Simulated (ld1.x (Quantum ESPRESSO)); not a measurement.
Pseudopotential generation for caesium (Cs): PAW, PW91, scalar-relativistic.

caesium (Cs), PAW, made with ld1.x (Quantum ESPRESSO) 7.5 (PW91, scalar-relativistic). Core [Kr] 4d10, reference 5s2 5p6 5d0 6s0.75 6p0 (charge +0.25). Waves: 5s (bound): rcut 2.30, rcutus 3.10 bohr; 6s (bound): rcut 2.30, rcutus 3.10 bohr; 5p (bound): rcut 3.85, rcutus 4.35 bohr; 6p (bound, empty): rcut 3.85, rcutus 4.35 bohr; 5d (bound, empty): rcut 3.25, rcutus 4.25 bohr; 5d channel at 3.65 Ry: rcut 3.25, rcutus 4.25 bohr. Local part: all-electron potential smoothed inside 3.05 bohr (lloc = -1). Core correction: Bessel-smoothed model core inside 2.65 bohr. Augmentation charge: PSQ, inside the norm-conserving radii.

All-electron outer shells of the reference configuration (PW91, scalar-relativistic, ld1.x):

| shell | level (eV) | outermost node (bohr) | outermost maximum (bohr) |
| --- | --- | --- | --- |
| 4p | -162.02 | 0.35 | 0.67 |
| 4d | -75.48 | 0.33 | 0.72 |
| 5s | -27.97 | 0.82 | 1.54 |
| 5p | -14.73 | 0.89 | 1.79 |
| 6s | -2.93 | 2.10 | 4.62 |
| 6p | -1.42 | 2.59 | 6.39 |
| 5d | -1.26 | 1.06 | 3.14 |

Problem. Is the overlap operator S = 1 + Σ q|β⟩⟨β| positive definite (Bessel basis up to 400 Ry)?

Solution. No: its lowest eigenvalue is -1.725, in the p channel, so the generalised eigenproblem breaks down once the basis is large enough.

Its largest configuration-test error is -7.7 meV (5s2 5p6 5d0 6s0 6p0). Test run stopped at test 4 of 7 (negative rho).

The ghost test of this file was not conclusive. Its overlap operator is not positive definite in a basis up to 400 Ry (lowest eigenvalue p -1.73), so the file is unfit for use: the generalised eigenproblem breaks down once the basis is large enough, and its test numbers describe a broken file.

Time and hardware: the run behind this needed 6.6 s of wall time on one thread (processor not recorded).
